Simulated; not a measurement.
Starting geometry of a relaxation: GaBr3 (intended: SMILES [Br][Ga]([Br])[Br]), all coordinates scaled by 1.25.

```xyz
4

Ga    -0.0002     0.0006     0.0010
Br     2.7085    -0.4697    -0.8110
Br    -1.0098    -1.2135     2.3938
Br    -1.6985     1.6826    -1.5837
```
Charge 0, spin multiplicity 1.

### Question
Describe the outcome of relaxing it with PBE/def2-TZVP, restricted as run.

### Answer
After 5 energy evaluations the energy has fallen by 71.9 kcal/mol and the intended bonds are there. The end point (D3h): minimum.

Final geometry:
Distances (Å): Ga1–Br2 2.283, Ga1–Br3 2.283, Ga1–Br4 2.283; angles (°): Br2–Ga1–Br3 120.0, Br2–Ga1–Br4 120.0, Br3–Ga1–Br4 120.0.

Bonds are judged by distance (1.2 times the sum of covalent radii, 1.32 for bridging hydrogen, 1.5 where pieces are held stiffly; atoms across a flat four-ring of two O, N, S or halogen bridges, and doubly bridged s-block atoms, are not joined).
